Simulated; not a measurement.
Reactions of CH7GaSSi, SMILES `[SiH3][CH2][GaH][SH]`.

Gas-phase electronic energies from the program, PBE0-D4/def2-TZVP geometries. CCSD(T)/CBS adds triple-zeta CCSD(T) − MP2 to the extrapolated MP2 energy (def2 sets, frozen cores). This one scheme is used for every species. DFT in def2-TZVPP. def2 core potentials past Kr. For Br, Ga, I, Te outer-core shells are correlated without core-valence functions, which leaves a few kJ/mol of doubt a bond. Scalar relativity is left out up to krypton. One conformer a species, not always the lowest.

| reaction | CCSD(T)/CBS(def2) (kJ/mol) |
| --- | --- |
| `[SiH3][CH2][GaH][SH]` + H₂ → `[CH3][GaH][SH]` + SiH₄ | -10 |
| `[SiH3][CH2][GaH][SH]` + `O[SiH2][SiH2]O` → `O[SiH2][SiH](O)[SiH3]` + `[CH3][GaH][SH]` | 9 |
| `[SiH3][CH2][GaH][SH]` + CH₃NH₂ → `C[NH][GaH][SH]` + `C[SiH3]` | -39 |
| `[SiH3][CH2][GaH][SH]` + H₂O → `[OH][GaH][CH2][SiH3]` + H₂S | ? |
| `[SiH3][CH2][GaH][SH]` + H–F → `[F][GaH][SH]` + `C[SiH3]` | -79 |
| `[SiH3][CH2][GaH][SH]` → `[CH3][GaH][SH]` + `[SiH2]` | 246 |
| `[SiH3][CH2][GaH][SH]` + `C[SiH2][TeH]` → `C[SiH2][Te][SiH3]` + `[CH3][GaH][SH]` | ? |
| `[SiH3][CH2][GaH][SH]` + SiH₄ → `[SiH3][GaH][SH]` + `C[SiH3]` | ? |
| `[SiH3][CH2][GaH][SH]` + `O[SiH](O)Br` → `O[SiH](Br)O[SiH3]` + `[CH3][GaH][SH]` | -95 |
| `[SiH3][CH2][GaH][SH]` + HI → `[SiH3]CI` + `[SH][GaH2]` | 52 |

Problem. Fill in the missing values. (Estimate.)

Solution. Computed: `[SiH3][CH2][GaH][SH]` + H₂O → `[OH][GaH][CH2][SiH3]` + H₂S: +37.7 kJ/mol; `[SiH3][CH2][GaH][SH]` + `C[SiH2][TeH]` → `C[SiH2][Te][SiH3]` + `[CH3][GaH][SH]`: -56.3 kJ/mol; `[SiH3][CH2][GaH][SH]` + SiH₄ → `[SiH3][GaH][SH]` + `C[SiH3]`: -14.4 kJ/mol.

Largest T1 diagnostic: 0.014, for `[SiH2]`.

Wall-clock times of runs on species here (2 to 13 atoms): PBE0-D4/def2-TZVPP single point (23 runs), 0.05 to 5.5 s each; PBE0-D4/def2-TZVP relaxation (23 runs), 0.15 s to 4.5 min each; CCSD(T)/def2-TZVPP single point (23 runs), 0.1 s to 5.7 min each; PBE0-D4/def2-TZVP vibrational analysis (20 runs), 0.15 s to 3 min each. They ran on 2 to 4 threads of various AMD EPYC, Arm Neoverse and Intel Xeon processors (where recorded). Some hosts were shared, and the program was a development build.
